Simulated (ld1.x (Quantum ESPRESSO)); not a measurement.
# Pseudopotential generation for Br (Z = 35): TM, PBE, fully relativistic.

The input file (ld1.x (Quantum ESPRESSO) 7.5):

```
&input
   title='Br', zed=35., rel=2, dft='PBE', iswitch=3,
   config='[Ar] 3d10 4s1 4p6', rel_dist='average',
   nld=5, rlderiv=1.65, eminld=-7.0, emaxld=5.0, deld=0.02
 /
 &inputp
   pseudotype=2, tm=.true., lloc=-1, rcloc=1.25,
   nlcc=.true., new_core_ps=.true., rcore=0.50,
   file_pseudopw='Br.UPF', file_wfcaegen='ae.wfc', file_wfcncgen='nc.wfc', file_beta='beta', file_chi='chi'
 /
3
4S  1  0   1.00   0.00  1.05  1.05  0.0
4P  2  1   6.00   0.00  1.50  1.50  0.0
3D  3  2  10.00   0.00  0.50  0.50  0.0
 &test
   configts(1)='3d10 4s1 4p6'
 /
```

Command:

```bash
ld1.x < Br.in > Br.out
```

The program printed (shortened: banner, matrices, multipoles, cross overlaps and the repeated all-electron block are left out):

```
Program LD1 v.7.5
     --------------------------- All-electron run ----------------------------

     Br
     dirac relativistic calculation

     atomic number is 35.00
     dft =PBE   lsd =0 sic =0 latt =0  beta=0.20 tr2=1.0E-14
     Exchange-correlation= PBE
                           (   1   4   3   4   0   0   0)
     mesh =1213 r(mesh) =  98.95369 a.u. xmin = -7.00 dx = 0.01250
     1 Ry =  13.60569312 eV, c = 137.03599908

     n l j   nl                  e(Ry)          e(Ha)          e(eV)
     Spin orbit split results
     1 0 0.5 1S 1( 2.00)      -978.6412      -489.3206    -13315.0917
     2 0 0.5 2S 1( 2.00)      -127.4342       -63.7171     -1733.8305
     2 1 0.5 2P 1( 2.00)      -114.7638       -57.3819     -1561.4406
     2 1 1.5 2P 1( 4.00)      -111.2724       -55.6362     -1513.9379
     3 0 0.5 3S 1( 2.00)       -17.6073        -8.8036      -239.5593
     3 1 0.5 3P 1( 2.00)       -13.2021        -6.6011      -179.6239
     3 1 1.5 3P 1( 4.00)       -12.6997        -6.3498      -172.7877
     3 2 1.5 3D 1( 4.00)        -5.0628        -2.5314       -68.8834
     3 2 2.5 3D 1( 6.00)        -4.9830        -2.4915       -67.7970
     4 0 0.5 4S 1( 1.00)        -1.5375        -0.7687       -20.9182
     4 1 0.5 4P 1( 2.00)        -0.6473        -0.3236        -8.8064
     4 1 1.5 4P 1( 4.00)        -0.6093        -0.3047        -8.2905
     Averaged results
     1 0     1S 1( 2.00)      -978.6412      -489.3206    -13315.0917
     2 0     2S 1( 2.00)      -127.4342       -63.7171     -1733.8305
     2 1     2P 1( 6.00)      -112.4362       -56.2181     -1529.7721
     3 0     3S 1( 2.00)       -17.6073        -8.8036      -239.5593
     3 1     3P 1( 6.00)       -12.8671        -6.4336      -175.0665
     3 2     3D 1(10.00)        -5.0149        -2.5075       -68.2316
     4 0     4S 1( 1.00)        -1.5375        -0.7687       -20.9182
     4 1     4P 1( 6.00)        -0.6220        -0.3110        -8.4624

     final scf error:  4.9E-15 reached in  36 iterations

     Etot =   -5212.278085 Ry,   -2606.139042 Ha,  -70916.656094 eV

     Ekin =    5344.724024 Ry,    2672.362012 Ha,   72718.674899 eV
     Encl =  -12585.951641 Ry,   -6292.975821 Ha, -171240.595691 eV
     Eh   =    2213.241541 Ry,    1106.620771 Ha,   30112.685221 eV
     Exc  =    -184.292009 Ry,     -92.146005 Ha,   -2507.420523 eV

     normalization and overlap integrals

     s(1S/1S) =  1.000000  <r> =   0.0427  <r2> =    0.0025  r(max) =   0.0279
     s(2S/2S) =  1.000000  <r> =   0.1893  <r2> =    0.0423  r(max) =   0.1584
     s(2P/2P) =  1.000000  <r> =   0.1627  <r2> =    0.0325  r(max) =   0.1249
     s(2P/2P) =  1.000000  <r> =   0.1666  <r2> =    0.0340  r(max) =   0.1280
     s(3S/3S) =  1.000000  <r> =   0.5512  <r2> =    0.3496  r(max) =   0.4817
     s(3P/3P) =  1.000000  <r> =   0.5568  <r2> =    0.3634  r(max) =   0.4758
     s(3P/3P) =  1.000000  <r> =   0.5673  <r2> =    0.3771  r(max) =   0.4817
     s(3D/3D) =  1.000000  <r> =   0.5873  <r2> =    0.4278  r(max) =   0.4305
     s(3D/3D) =  1.000000  <r> =   0.5913  <r2> =    0.4337  r(max) =   0.4305
     s(4S/4S) =  1.000000  <r> =   1.6621  <r2> =    3.1689  r(max) =   1.4115
     s(4P/4P) =  1.000000  <r> =   2.0383  <r2> =    4.8885  r(max) =   1.6399
     s(4P/4P) =  1.000000  <r> =   2.0855  <r2> =    5.1220  r(max) =   1.6606

     ------------------------ End of All-electron run ------------------------

     --------------------- Generating NC pseudopotential ---------------------

      Generating local potential from pseudized AE potential:
      Matching radius rcloc =   1.2500

      Local pseudo, rcloc= 1.246 Estimated cut-off energy=    15.74 Ry

      Computing core charge for nlcc:

       r > 0.50 : true rho core
      Core charge pseudized with two Bessel functions
      Integrated core pseudo-charge :   9.36

     Fully relativistic calculation: |psi|^2

     Wfc 4S LC norm =  0.99988537 SC norm =  0.00010738 missing  0.00000725

     Wfc 4P LC norm =  0.99992233 SC norm =  0.00007719 missing  0.00000048

     Wfc 4P LC norm =  0.99992552 SC norm =  0.00006226 missing  0.00001222

     Wfc 3D LC norm =  0.99942599 SC norm =  0.00057396 missing  0.00000005

     Wfc 3D LC norm =  0.99943177 SC norm =  0.00056783 missing  0.00000040

      Wfc   4S  rcut= 1.046  Using Troullier-Martins method

      Wfc   4P  rcut= 1.484  Using Troullier-Martins method

      Wfc   4P  rcut= 1.484  Using Troullier-Martins method

      Wfc   3D  rcut= 0.494  Using Troullier-Martins method

      Wfc   3D  rcut= 0.494  Using Troullier-Martins method

     ------------------- End of pseudopotential generation -------------------

     Computing logarithmic derivative in   1.65024

       Warning: n=3, l=2 expected 0 nodes, found 1
       Setting wfc to zero for this iteration
       (This warning will only be printed once per wavefunction)

     Computing logarithmic derivative in   1.65024
     Computing the partial wave expansion
     R is outside the sphere for l=    0 j= 0.50
     R is outside the sphere for l=    1 j= 0.50
     R is outside the sphere for l=    1 j= 1.50
     R is outside the sphere for l=    2 j= 1.50
     R is outside the sphere for l=    2 j= 2.50

     ---------------------- Testing the pseudopotential ----------------------

     Br
     dirac relativistic calculation

     atomic number is 35.00   valence charge is 17.00
     dft =PBE   lsd =0 sic =0 latt =0  beta=0.20 tr2=1.0E-14
     mesh =1213 r(mesh) =  98.95369 xmin = -7.00 dx = 0.01250

     n l  j  nl             e AE (Ry)       e PS (Ry)    De AE-PS (Ry)
     3 2 1.5 3D   1( 4.00)       -5.06284       -5.05993       -0.00291
     3 2 2.5 3D   1( 6.00)       -4.98299       -4.98377        0.00079
     1 0 0.5 4S   1( 1.00)       -1.53746       -1.53743       -0.00003
     2 1 0.5 4P   1( 2.00)       -0.64726       -0.64724       -0.00002
     2 1 1.5 4P   1( 4.00)       -0.60934       -0.60935        0.00001

     eps = 5.8E-15  iter = 13

     Etot =   -5212.278085 Ry,   -2606.139042 Ha,  -70916.656094 eV
     Etotps =  -333.731747 Ry,    -166.865874 Ha,   -4540.651737 eV

     Ekin =     424.525752 Ry,     212.262876 Ha,    5775.967101 eV
     Encl =    -654.119520 Ry,    -327.059760 Ha,   -8899.749452 eV
     Ehrt =     258.242993 Ry,     129.121497 Ha,    3513.574919 eV
     Ecxc =     -68.417919 Ry,     -34.208959 Ha,    -930.873207 eV
     (Ecc =     -25.445317 Ry,     -12.722658 Ha,    -346.201173 eV)
     Epseu=    -293.963054 Ry,    -146.981527 Ha,   -3999.571099 eV

     ---------------------- End of pseudopotential test ----------------------
```

A Bessel basis up to 400 Ry misses an occupied level by 0.34 Ry, so cutoffs were not judged. Note: ghost state, extra bound levels that the all-electron valence spectrum of the same l lacks: s at -9.0 eV (other channels not judged).

Generation and configuration tests took about 3.9 s on one core of a shared server CPU.

Transferability test of the new file with ld1.x, input:

```
&input
   title='Br', zed=35., rel=2, dft='PBE', iswitch=2,
   config='[Ar] 3d10 4s1 4p6', rel_dist='average'
 /
 &test
   file_pseudo='Br.UPF', nconf=8,
   configts(1)='3d10 4s1 4p6',
   configts(2)='3d10 4s2 4p5',
   configts(3)='3d10 4s2 4p4',
   configts(4)='3d10 4s2 4p3',
   configts(5)='3d10 4s2 4p4.5',
   configts(6)='3d9 4s2 4p5',
   configts(7)='3d10 4s2 4p1',
   configts(8)='3d10 4s1 4p5'
 /
```

```bash
ld1.x < Br.test.in > Br.test.out
```

Pseudopotential blocks of its output, shortened (energy terms left out; the distinct warnings before each block abridged to one line each):

```
     BEWARE! Errors in PS-KS equations
     Warning: n=3, l=2 expected 0 nodes, found 1
     ---------------------- Testing the pseudopotential ----------------------

     n l  j  nl             e AE (Ry)       e PS (Ry)    De AE-PS (Ry)
     3 2 1.5 3D   1( 4.00)       -5.06284       -5.05993       -0.00291
     3 2 2.5 3D   1( 6.00)       -4.98299       -4.98377        0.00079
     1 0 0.5 4S   1( 1.00)       -1.53746       -1.53743       -0.00003
     2 1 0.5 4P   1( 2.00)       -0.64726       -0.64724       -0.00002
     2 1 1.5 4P   1( 4.00)       -0.60934       -0.60935        0.00001

     eps = 9.9E-15  iter = 14

     Etot =   -5212.278085 Ry,   -2606.139042 Ha,  -70916.656094 eV
     Etotps =  -333.731749 Ry,    -166.865874 Ha,   -4540.651758 eV

     ---------------------- End of pseudopotential test ----------------------

          ---------------------- Testing the pseudopotential ----------------------

     n l  j  nl             e AE (Ry)       e PS (Ry)    De AE-PS (Ry)
     3 2 1.5 3D   1( 4.00)       -4.94918       -4.94268       -0.00650  !
     3 2 2.5 3D   1( 6.00)       -4.86944       -4.86672       -0.00271
     1 0 0.5 4S   1( 2.00)       -1.47936       -1.48066        0.00130
     2 1 0.5 4P   1( 1.67)       -0.60227       -0.60322        0.00094
     2 1 1.5 4P   1( 3.33)       -0.56584       -0.56676        0.00092

     eps = 1.7E-16  iter = 16

     Etot =   -5213.186600 Ry,   -2606.593300 Ha,  -70929.017079 eV
     Etotps =  -334.640354 Ry,    -167.320177 Ha,   -4553.013969 eV
     dEtot_ae =      -0.908516 Ry
     dEtot_ps =      -0.908606 Ry,   Delta E=       0.000090 Ry

     ---------------------- End of pseudopotential test ----------------------

          ---------------------- Testing the pseudopotential ----------------------

     n l  j  nl             e AE (Ry)       e PS (Ry)    De AE-PS (Ry)
     3 2 1.5 3D   1( 4.00)       -5.77228       -5.74722       -0.02506  !
     3 2 2.5 3D   1( 6.00)       -5.69246       -5.67132       -0.02113  !
     1 0 0.5 4S   1( 2.00)       -2.23339       -2.23268       -0.00071
     2 1 0.5 4P   1( 1.33)       -1.31218       -1.31246        0.00027
     2 1 1.5 4P   1( 2.67)       -1.27031       -1.27064        0.00033

     eps = 5.9E-15  iter = 12

     Etot =   -5212.263487 Ry,   -2606.131744 Ha,  -70916.457483 eV
     Etotps =  -333.716509 Ry,    -166.858255 Ha,   -4540.444415 eV
     dEtot_ae =       0.014598 Ry
     dEtot_ps =       0.015239 Ry,   Delta E=      -0.000642 Ry

     ---------------------- End of pseudopotential test ----------------------

          ---------------------- Testing the pseudopotential ----------------------

     n l  j  nl             e AE (Ry)       e PS (Ry)    De AE-PS (Ry)
     3 2 1.5 3D   1( 4.00)       -6.71829       -6.66025       -0.05805  !
     3 2 2.5 3D   1( 6.00)       -6.63832       -6.58445       -0.05387  !
     1 0 0.5 4S   1( 2.00)       -3.07434       -3.06934       -0.00501  !
     2 1 0.5 4P   1( 1.00)       -2.10644       -2.10435       -0.00209
     2 1 1.5 4P   1( 2.00)       -2.05879       -2.05692       -0.00188

     eps = 1.1E-16  iter = 16

     Etot =   -5210.590162 Ry,   -2605.295081 Ha,  -70893.690739 eV
     Etotps =  -332.043841 Ry,    -166.021921 Ha,   -4517.686604 eV
     dEtot_ae =       1.687922 Ry
     dEtot_ps =       1.687908 Ry,   Delta E=       0.000015 Ry

     ---------------------- End of pseudopotential test ----------------------

          ---------------------- Testing the pseudopotential ----------------------

     n l  j  nl             e AE (Ry)       e PS (Ry)    De AE-PS (Ry)
     3 2 1.5 3D   1( 4.00)       -5.34362       -5.32942       -0.01420  !
     3 2 2.5 3D   1( 6.00)       -5.26385       -5.25349       -0.01035  !
     1 0 0.5 4S   1( 2.00)       -1.84384       -1.84439        0.00055
     2 1 0.5 4P   1( 1.50)       -0.94519       -0.94597        0.00078
     2 1 1.5 4P   1( 3.00)       -0.90608       -0.90687        0.00079

     eps = 1.3E-15  iter = 12

     Etot =   -5212.813411 Ry,   -2606.406705 Ha,  -70923.939577 eV
     Etotps =  -334.266723 Ry,    -167.133362 Ha,   -4547.930456 eV
     dEtot_ae =      -0.535326 Ry
     dEtot_ps =      -0.534974 Ry,   Delta E=      -0.000352 Ry

     ---------------------- End of pseudopotential test ----------------------

          Warning: n=1, l=0 expected 0 nodes, found 1
     ---------------------- Testing the pseudopotential ----------------------

     n l  j  nl             e AE (Ry)       e PS (Ry)    De AE-PS (Ry)
     3 2 1.5 3D   1( 3.60)       -6.71884       -6.34625       -0.37259  !
     3 2 2.5 3D   1( 5.40)       -6.63479       -6.26822       -0.36656  !
     1 0 0.5 4S   1( 2.00)       -2.43379       -2.40706       -0.02673  !
     2 1 0.5 4P   1( 1.67)       -1.45190       -1.40755       -0.04434  !
     2 1 1.5 4P   1( 3.33)       -1.40351       -1.36126       -0.04225  !

     eps = 3.9E-15  iter = 17

     Etot =   -5207.422172 Ry,   -2603.711086 Ha,  -70850.588034 eV
     Etotps =  -329.007763 Ry,    -164.503882 Ha,   -4476.378665 eV
     dEtot_ae =       4.855913 Ry
     dEtot_ps =       4.723985 Ry,   Delta E=       0.131928 Ry

     ---------------------- End of pseudopotential test ----------------------

          BEWARE! Errors in PS-KS equations
     ---------------------- Testing the pseudopotential ----------------------

     n l  j  nl             e AE (Ry)       e PS (Ry)    De AE-PS (Ry)
     3 2 1.5 3D   1( 4.00)       -8.90715       -8.71976       -0.18739  !
     3 2 2.5 3D   1( 6.00)       -8.82660       -8.64435       -0.18224  !
     1 0 0.5 4S   1( 2.00)       -4.94680       -4.92346       -0.02334  !
     2 1 0.5 4P   1( 0.33)       -3.88335       -3.86762       -0.01573  !
     2 1 1.5 4P   1( 0.67)       -3.82312       -3.80836       -0.01476  !

     eps = 1.2E-15  iter = 14

     Etot =   -5204.708567 Ry,   -2602.354284 Ha,  -70813.667559 eV
     Etotps =  -326.176817 Ry,    -163.088408 Ha,   -4437.861669 eV
     dEtot_ae =       7.569518 Ry
     dEtot_ps =       7.554932 Ry,   Delta E=       0.014586 Ry

     ---------------------- End of pseudopotential test ----------------------

          BEWARE! Errors in PS-KS equations
     ---------------------- Testing the pseudopotential ----------------------

     n l  j  nl             e AE (Ry)       e PS (Ry)    De AE-PS (Ry)
     3 2 1.5 3D   1( 4.00)       -5.88712       -5.86777       -0.01936  !
     3 2 2.5 3D   1( 6.00)       -5.80719       -5.79165       -0.01554  !
     1 0 0.5 4S   1( 1.00)       -2.29344       -2.29135       -0.00209
     2 1 0.5 4P   1( 1.67)       -1.36140       -1.36020       -0.00120
     2 1 1.5 4P   1( 3.33)       -1.31827       -1.31718       -0.00109

     eps = 5.6E-15  iter = 12

     Etot =   -5211.308467 Ry,   -2605.654233 Ha,  -70903.463767 eV
     Etotps =  -332.762599 Ry,    -166.381300 Ha,   -4527.465808 eV
     dEtot_ae =       0.969618 Ry
     dEtot_ps =       0.969149 Ry,   Delta E=       0.000469 Ry

     ---------------------- End of pseudopotential test ----------------------
```
